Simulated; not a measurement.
Input (CCSD(T)/aug-cc-pVDZ):

Input:
```yaml
crystal:
  periodic: [false, false, false]
  atoms:
    - {symbol: C, position_ang: [-0.98678709, -1.03445055, -0.57141911]}
    - {symbol: C, position_ang: [0.23494324, -0.12708349, -0.53220193]}
    - {symbol: C, position_ang: [1.51139652, -0.86176702, -0.09731089]}
    - {symbol: C, position_ang: [0.03264477, 1.07922693, 0.35474154]}
    - {symbol: O, position_ang: [-0.96096491, 1.32087294, 0.98859726]}
    - {symbol: H, position_ang: [-1.18955169, -1.44910212, 0.41713847]}
    - {symbol: H, position_ang: [-1.87546212, -0.48709159, -0.88436886]}
    - {symbol: H, position_ang: [-0.82498958, -1.86191599, -1.26379133]}
    - {symbol: H, position_ang: [0.42112651, 0.28673450, -1.53365566]}
    - {symbol: H, position_ang: [1.74532745, -1.66297410, -0.79889901]}
    - {symbol: H, position_ang: [2.37033770, -0.18884560, -0.05706659]}
    - {symbol: H, position_ang: [1.38122391, -1.30610074, 0.89168198]}
    - {symbol: H, position_ang: [0.90652256, 1.76675683, 0.39732543]}
basis:
  gaussian:
    orbitals: aug-cc-pVDZ
total_charge: 1
magnetization: {spin_polarized: true, initial_magnetization: 1}
correlation: {method: ccsd_t, electrons: outside_noble_gas}
```

Output:

```
Functional definition: HF
integrals: 1.35 GiB planned
1843 factors; integrals over basis functions are off by at most 6.9e-4 eV
mean field: 0.97 GiB planned
mean field evaluation 1: about -6269.9960 eV, gradient 3.6e1 eV
mean field evaluation 2: about -6269.9975 eV, gradient 3.6e1 eV
mean field evaluation 4: about -6277.0018 eV, gradient 5.2e0 eV
mean field evaluation 8: about -6277.7192 eV, gradient 4.3e-1 eV
mean field evaluation 16: about -6275.2703 eV, gradient 2.1e1 eV
mean field evaluation 32: about -6274.2920 eV, gradient 1.7e0 eV
mean field evaluation 64: about -6274.5507 eV, gradient 2.6e-1 eV
mean field -6277.72411111 eV, -230.7021058890 hartree, gradient 3.5e-6 eV, S^2 0.777988; 0 other end points of the search recorded, 0 dependent functions left out
5 core orbitals not correlated
reference -6277.72411111 eV, -230.7021058890 hartree; 15, 14 occupied and 167, 168 virtual orbitals, 1843 factors
second order -19.47628880 eV of doubles, -0.00000000 eV of singles
coupled cluster: 6.83 GiB planned
cycle   1  -20.49265823 eV  change    -1.0e0 eV  update   1.2e-1
cycle   2  -21.13507242 eV  change   -6.4e-1 eV  update   4.2e-2
cycle   3  -21.32744489 eV  change   -1.9e-1 eV  update   3.4e-2
cycle   4  -21.36782282 eV  change   -4.0e-2 eV  update   2.0e-2
cycle   5  -21.37890171 eV  change   -1.1e-2 eV  update   1.1e-2
cycle   6  -21.38748030 eV  change   -8.6e-3 eV  update   4.6e-3
cycle   7  -21.39069221 eV  change   -3.2e-3 eV  update   2.4e-3
cycle   8  -21.39136271 eV  change   -6.7e-4 eV  update   1.1e-3
cycle   9  -21.39148220 eV  change   -1.2e-4 eV  update   5.1e-4
cycle  10  -21.39135171 eV  change    1.3e-4 eV  update   2.5e-4
cycle  11  -21.39136513 eV  change   -1.3e-5 eV  update   1.1e-4
cycle  12  -21.39147970 eV  change   -1.1e-4 eV  update   5.6e-5
cycle  13  -21.39144473 eV  change    3.5e-5 eV  update   3.0e-5
cycle  14  -21.39143703 eV  change    7.7e-6 eV  update   1.3e-5
perturbative correction -0.76372342 eV, -0.0280663181 hartree
Total energy: -6299.87927156 eV, -231.5162930183 hartree
```

This state (charge 1, doublet) is run at the relaxed geometry of the species with charge 0 and multiplicity 1.
